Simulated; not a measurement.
Reactions of `[CH3][In]([F])[C]#N`.

Calculated with an electronic-structure code (gas phase, PBE0-D4/def2-TZVP geometries, no zero-point term in ΔE). CCSD(T)/CBS adds triple-zeta CCSD(T) − MP2 to the extrapolated MP2 energy (def2 sets, frozen cores). This one scheme is used for every species, atoms too. No spin–orbit coupling; open shells (•) take unrestricted orbitals. Spin–orbit coupling would lower the free atoms: a little for C, F; strongly for In. def2 core potentials past Kr. Bonds to I, In, Se are less sure, by a few kJ/mol each and by 10 to 20 or more in all where they break to atoms, as the def2 sets lack core-valence functions. Scalar relativity is left out up to krypton. One conformer a species, not always the lowest. Close contacts that the SMILES don't draw, and that count in the energies: O···In 2.38 Å in `[CH3][In]([F])[O][Si](O)(O)O`.

| reaction | MP2/CBS(def2) (kJ/mol) | CCSD/CBS(def2) (kJ/mol) | CCSD(T)/CBS(def2) (kJ/mol) |
| --- | --- | --- | --- |
| `[CH3][In]([F])[C]#N` + HCl → `[CH3][In]([F])[Cl]` + `C#N` | -85 | -83 | -82 |
| `[CH3][In]([F])[C]#N` + H–F → `N#[C][In]([F])[F]` + CH₄ | -35 | -41 | -41 |
| `[CH3][In]([F])[C]#N` + H₂ → `[CH3][InH][C]#N` + H–F | 51 | 43 | 47 |
| `[CH3][In]([F])[C]#N` + H₂Se → `[CH3][In]([F])[SeH]` + `C#N` | -85 | -79 | -80 |
| `[CH3][In]([F])[C]#N` + HI → `[CH3][In]([F])[I]` + `C#N` | -124 | -116 | -115 |
| `[CH3][In]([F])[C]#N` + HCl → `N#[C][In]([F])[Cl]` + CH₄ | -105 | -106 | -105 |
| `[CH3][In]([F])[C]#N` + orthosilicic acid → `[CH3][In]([F])[O][Si](O)(O)O` + `C#N` | -50 | -44 | -48 |
| `[CH3][In]([F])[C]#N` + H₂O → `[CH3][In]([OH])[F]` + `C#N` | 9 | 12 | 10 |
| `[CH3][In]([F])[C]#N` → 2 C• + F• + 3 H• + In• + N• | 3155 | 2994 | 3063 |
| `[CH3][In]([F])[C]#N` + HCl → `[CH3][In]([Cl])[C]#N` + H–F | -63 | -58 | -58 |

Largest T1 diagnostic: 0.017, for `N#[C][In]([F])[F]`.

Wall-clock times of runs on species here (2 to 14 atoms): PBE0-D4/def2-TZVP relaxation (19 runs), 0.15 s to 4.5 min each on 2 to 4 threads, plus one NVIDIA H100 GPU for 2 of the runs; PBE0-D4/def2-TZVP vibrational analysis (19 runs), 0.15 s to 4.8 min each on 2 to 4 threads, plus one NVIDIA H100 GPU for 2 of the runs. The processor was AMD EPYC 7R13 (where recorded). Some hosts and some GPUs were shared, so the times are rough. The program was a development build.
